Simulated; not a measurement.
All-electron atom: Fr XLIV in [Kr] 4d8. All-electron calculation, Dirac Kohn-Sham, PBE, spin-unpolarised, spherical densities, finite nucleus; open shells fill j = l - 1/2 first; Fermi nuclear charge, rms radius 5.6951 fm. Program: a radial shooting solver on a logarithmic mesh with Libxc functionals.

Normalised radial functions P(r) = r R(r) (large component), r in bohr:

r,3d3/2,3d5/2,4d3/2
0.001417,0.0005,0.0001,0.0003
0.001816,0.0008,0.0003,0.0005
0.002346,0.0014,0.0005,0.0009
0.00303,0.0025,0.0011,0.0016
0.003914,0.0046,0.0023,0.0029
0.005056,0.0084,0.0047,0.0053
0.006531,0.0155,0.0095,0.0098
0.008437,0.0286,0.0192,0.0181
0.0109,0.0528,0.0379,0.0333
0.01397,0.0948,0.0720,0.0596
0.01804,0.1708,0.1364,0.1072
0.0233,0.3008,0.2505,0.1878
0.0301,0.5121,0.4421,0.3172
0.03889,0.8336,0.7422,0.5094
0.05023,1.2786,1.1698,0.7628
0.06489,1.8168,1.7034,1.0370
0.08382,2.3425,2.2469,1.2261
0.1074,2.6674,2.6137,1.1662
0.1387,2.6235,2.6280,0.6872
0.1792,2.1301,2.1835,-0.2266
0.2315,1.3597,1.4293,-1.2749
0.2991,0.6421,0.6945,-1.9193
0.3863,0.2069,0.2313,-1.7907
0.499,0.0409,0.0476,-1.0968
0.6446,0.0043,0.0053,-0.4215
0.826,0.0002,0.0003,-0.0971
1.067,0.0000,0.0000,-0.0105
1.378,0.0000,0.0000,-0.0005
1.78,0.0000,0.0000,0.0000

3d3/2: eigenvalue -5001.7 eV, 0 radial nodes, <r> = 0.144 bohr, 90 % of the charge inside 0.223 bohr. 3d5/2: eigenvalue -4861.4 eV, 0 radial nodes, <r> = 0.149 bohr, 90 % of the charge inside 0.229 bohr. 4d3/2: eigenvalue -2261.3 eV, 1 radial node at r = 0.169 bohr, <r> = 0.338 bohr, 90 % of the charge inside 0.493 bohr.

The calculation behind this needed 0.11 s of wall time on one thread (processor not recorded).
